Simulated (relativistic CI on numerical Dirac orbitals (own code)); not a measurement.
# Line list: Electric-dipole lines, Hs⁸⁶⁺

Method of calculation: Dirac-Coulomb-Breit CI, KLI orbitals optimised for each configuration, model QED, unscaled Slater integrals (own radial code, finite nucleus).

Configurations in the expansion (outside the closed core [Ne]): 3s²3p⁶3d⁴, 3s²3p⁵3d⁵, 3s²3p⁴3d⁶, 3s3p⁶3d⁵, 3p⁶3d⁶, 3s3p⁵3d⁶, 3s²3p⁶3d³4s, 3s²3p⁶3d³4p, 3s²3p⁴3d⁵4s, 3s²3p⁶3d³4d, 3s²3p⁵3d⁴4s, 3s²3p⁶3d³4f, 3s²3p⁴3d⁵4p, 3s²3p⁶3d²4s², 3s²3p⁵3d⁴4p, 3s²3p⁶3d²4s4p, 3s²3p⁶3d²4s4d, 3s²3p⁶3d³5s, 3s²3p⁶3d²4p², 3s²3p⁵3d³4s², 3s3p⁶3d⁴4s, 3s²3p⁶3d³5p, 3s²3p⁶3d²4p4d, 3s²3p⁵3d³4s4p, 3s²3p⁶3d³5d, 3p⁶3d⁵4s, 3s²3p⁶3d³5g. Levels of other configurations are missing.

| λ vac (Å) | Lower | Upper | A (s⁻¹) | gf | Branching (%) |
| --- | --- | --- | --- | --- | --- |
| 4.2704 | 3s²3p⁶3d⁴ ³H5 [10] | 3s²3p⁵3d⁵ ³F°4 [368] | 7.11e+13 | 1.75e+00 | 37.3 |
| 4.2741 | 3s²3p⁶3d⁴ ³G4 [14] | 3s²3p⁵3d⁵ ³D°3 [371] | 7.35e+13 | 1.41e+00 | 38.2 |
| 4.2748 | 3s²3p⁶3d⁴ ⁵D2 [6] | 3s²3p⁵3d⁵ ³D°3 [366] | 3.68e+13 | 7.06e-01 | 19.7 |
| 4.2782 | 3s²3p⁶3d⁴ ³F3 [13] | 3s²3p⁵3d⁵ ³F°2 [369] | 7.10e+13 | 9.74e-01 | 42.6 |
| 4.2807 | 3s²3p⁶3d⁴ ³H4 [8] | 3s²3p⁵3d⁵ ³D°3 [366] | 6.47e+13 | 1.24e+00 | 34.6 |
| 4.2885 | 3s²3p⁶3d⁴ ¹I6 [11] | 3s²3p⁵3d⁵ ³G°5 [367] | 1.24e+14 | 3.76e+00 | 64.9 |
| 4.3034 | 3s²3p⁶3d⁴ ⁵D1 [2] | 3s²3p⁵3d⁵ ³P°2 [349] | 4.61e+13 | 6.40e-01 | 28.5 |
| 4.3135 | 3s²3p⁶3d⁴ ¹G4 [3] | 3s²3p⁵3d⁵ ³D°3 [350] | 1.12e+14 | 2.18e+00 | 66.0 |
| 4.3358 | 3s²3p⁶3d⁴ ³F3 [5] | 3s²3p⁵3d⁵ ³D°3 [350] | 4.53e+13 | 8.94e-01 | 26.8 |
| 4.3424 | 3s²3p⁶3d⁴ ¹D2 [4] | 3s²3p⁵3d⁵ ³P°2 [349] | 6.26e+13 | 8.85e-01 | 38.7 |
| 4.3465 | 3s²3p⁶3d⁴ ³F4 [17] | 3s²3p⁵3d⁵ ³F°4 [368] | 7.02e+13 | 1.79e+00 | 36.9 |
| 4.3493 | 3s²3p⁶3d⁴ ³F3 [5] | 3s²3p⁵3d⁵ ³P°2 [349] | 5.31e+13 | 7.52e-01 | 32.8 |
| 4.3570 | 3s²3p⁶3d⁴ ³H4 [8] | 3s²3p⁵3d⁵ ³H°5 [357] | 2.89e+13 | 9.05e-01 | 35.7 |
| 4.3617 | 3s²3p⁶3d⁴ ³F4 [17] | 3s²3p⁵3d⁵ ³G°5 [367] | 3.46e+13 | 1.08e+00 | 18.1 |
| 4.3630 | 3s²3p⁶3d⁴ ³G4 [14] | 3s²3p⁵3d⁵ ³G°4 [363] | 5.80e+13 | 1.49e+00 | 72.3 |
| 4.3669 | 3s²3p⁶3d⁴ ³H5 [10] | 3s²3p⁵3d⁵ ³H°5 [357] | 4.07e+13 | 1.28e+00 | 50.3 |
| 4.3743 | 3s²3p⁶3d⁴ ³H5 [10] | 3s²3p⁵3d⁵ ³F°4 [355] | 3.43e+13 | 8.86e-01 | 43.1 |
| 4.3762 | 3s²3p⁶3d⁴ ¹I6 [11] | 3s²3p⁵3d⁵ ³H°6 [356] | 6.18e+13 | 2.31e+00 | 79.5 |
| 4.3831 | 3s²3p⁶3d⁴ ³H4 [8] | 3s²3p⁵3d⁵ ³D°3 [353] | 4.17e+13 | 8.40e-01 | 51.0 |
| 4.4968 | 3s²3p⁵3d⁵ ³H°6 [38] | 3s3p⁶3d⁵ ³G5 [385] | 7.21e+13 | 2.40e+00 | 44.8 |
| 4.5038 | 3s²3p⁵3d⁵ ³F°4 [19] | 3s3p⁶3d⁵ ³D3 [354] | 1.22e+14 | 2.60e+00 | 65.4 |
| 4.5118 | 3s²3p⁵3d⁵ ⁵F°5 [39] | 3s3p⁶3d⁵ ³F4 [383] | 1.04e+14 | 2.87e+00 | 62.4 |
| 4.5173 | 3s²3p⁵3d⁵ ⁷P°4 [36] | 3s3p⁶3d⁵ ⁷S3 [378] | 1.11e+14 | 2.39e+00 | 62.9 |
| 4.5219 | 3s²3p⁵3d⁵ ³I°7 [40] | 3s3p⁶3d⁵ ³H6 [380] | 5.84e+13 | 2.33e+00 | 41.7 |
| 12.212 | 3s²3p⁶3d⁴ ³H4 [8] | 3s²3p⁵3d⁵ ³G°3 [121] | 5.42e+12 | 8.48e-01 | 60.9 |
| 12.250 | 3s²3p⁶3d⁴ ³F4 [17] | 3s²3p⁵3d⁵ ³D°3 [139] | 9.39e+12 | 1.48e+00 | 93.6 |
| 12.257 | 3s²3p⁶3d⁴ ¹I6 [11] | 3s²3p⁵3d⁵ ¹H°5 [125] | 8.34e+12 | 2.07e+00 | 90.6 |
| 12.258 | 3s²3p⁶3d⁴ ⁵D2 [6] | 3s²3p⁵3d⁵ ⁵P°1 [116] | 9.01e+12 | 6.09e-01 | 83.4 |
| 12.271 | 3s²3p⁶3d⁴ ¹D2 [4] | 3s²3p⁵3d⁵ ³D°1 [68] | 9.32e+12 | 6.31e-01 | 95.5 |
| 12.288 | 3s²3p⁶3d⁴ ³H6 [26] | 3s²3p⁵3d⁵ ³G°5 [178] | 9.58e+12 | 2.38e+00 | 89.4 |
| 12.293 | 3s²3p⁶3d⁴ ³F3 [5] | 3s²3p⁵3d⁵ ³D°2 [69] | 8.76e+12 | 9.93e-01 | 95.3 |
| 12.303 | 3s²3p⁵3d⁵ ³F°4 [19] | 3s²3p⁴3d⁶ ³F4 [143] | 5.87e+12 | 1.20e+00 | 64.5 |
| 12.310 | 3s²3p⁶3d⁴ ¹G4 [3] | 3s²3p⁵3d⁵ ¹G°4 [64] | 9.27e+12 | 1.90e+00 | 89.6 |
| 12.310 | 3s²3p⁶3d⁴ ⁵D1 [2] | 3s²3p⁵3d⁵ ³D°1 [60] | 9.56e+12 | 6.51e-01 | 98.4 |
| 12.331 | 3s²3p⁶3d⁴ ³H5 [10] | 3s²3p⁵3d⁵ ³G°4 [120] | 7.54e+12 | 1.55e+00 | 81.4 |
| 12.342 | 3s²3p⁶3d⁴ ¹G4 [3] | 3s²3p⁵3d⁵ ³F°3 [63] | 7.00e+12 | 1.12e+00 | 77.8 |
| 12.367 | 3s²3p⁶3d⁴ ³F3 [5] | 3s²3p⁵3d⁵ ³F°3 [67] | 7.16e+12 | 1.15e+00 | 80.4 |
| 12.398 | 3s²3p⁶3d⁴ ³P0 [1] | 3s²3p⁵3d⁵ ³D°1 [23] | 8.49e+12 | 5.87e-01 | 99.0 |
| 12.425 | 3s²3p⁶3d⁴ ¹D2 [4] | 3s²3p⁵3d⁵ ³D°2 [66] | 7.75e+12 | 8.96e-01 | 83.2 |
| 12.536 | 3s²3p⁵3d⁵ ³I°7 [40] | 3s²3p⁴3d⁶ ³I7 [206] | 5.99e+12 | 2.12e+00 | 82.5 |
| 12.547 | 3s²3p⁶3d⁴ ³H5 [10] | 3s²3p⁵3d⁵ ³H°5 [110] | 6.53e+12 | 1.70e+00 | 82.5 |
| 12.556 | 3s²3p⁶3d⁴ ³F4 [17] | 3s²3p⁵3d⁵ ³F°4 [134] | 6.78e+12 | 1.44e+00 | 82.1 |
| 12.569 | 3s²3p⁶3d⁴ ¹I6 [11] | 3s²3p⁵3d⁵ ¹I°6 [112] | 7.13e+12 | 2.20e+00 | 93.0 |
| 12.713 | 3s²3p⁶3d⁴ ¹G4 [3] | 3s²3p⁵3d⁵ ³G°5 [56] | 1.93e+12 | 5.16e-01 | 97.7 |
| 12.791 | 3s²3p⁶3d⁴ ³F3 [5] | 3s²3p⁵3d⁵ ³G°4 [58] | 2.82e+12 | 6.23e-01 | 83.0 |

Terms are leading LS components. Brackets give the number of a level in order of energy, since labels repeat. The list gives strong lines, with weight on those to low levels, without lines whose two gauges differ by over a factor of 2.5, among the lowest 400 of 9888 levels, so that lines to higher ones, which can be the strongest, are missing. Levels whose partners in the same complex of configurations lie outside the list can be far off, and so can their lines. Rates are taken at the computed energies, electric ones in the length gauge.

At this charge energies of transitions that change n are usually good to better than 1 %, and those within a shell (Δn = 0) to a few per cent.

LS names give the leading component of a level, which can be under half, so a name can repeat, a term be missing and a line seem to break the LS rules.

Cost: the calculation behind this needed 15 s on one thread (processor not recorded).
